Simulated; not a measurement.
Results of a calculation; reference values are marked as such.
Problem. These are the eigenvalues of the occupied orbitals of an atom or ion with whole-number occupations (eV). Level of theory: scalar-relativistic Kohn-Sham, r2SCAN, spin-unpolarised, spherical densities, finite nucleus; meta-GGA in the generalised Kohn-Sham scheme; Fermi nuclear charge, rms radius of each element as measured or else 0.836 A^(1/3) + 0.57 fm (a radial shooting solver on a logarithmic mesh with Libxc functionals).

| orbital | eigenvalue |
|---|---|
| 1s | -116058.4 |
| 2s | -21744.03 |
| 2p | -18075.58 |
| 3s | -5510.766 |
| 3p | -4488.517 |
| 3d | -3596.714 |
| 4s | -1418.612 |
| 4p | -1083.425 |
| 4d | -743.4173 |
| 4f | -383.6168 |
| 5s | -321.9809 |
| 5p | -218.6902 |
| 5d | -108.4001 |
| 6s | -56.4518 |
| 6p | -31.3609 |
| 5f | -10.4365 |
| 7s | -9.9470 |

Which element is it, and in what charge state? The configuration may be excited.

Solution. Z = 92, uranium, charge +1: U+ in [Rn] 5f3 7s2. The list shows which subshells hold electrons but not how many an open one holds; the 1s level, -4265.1 hartree, gives Z - s = 92.4 by -(Z - s)^2/2, which with screening and relativity narrows Z to a few neighbours, and the depths of the outer levels then fix element, charge and occupations together.

The calculation behind this needed 0.15 s of wall time on one thread (processor not recorded).
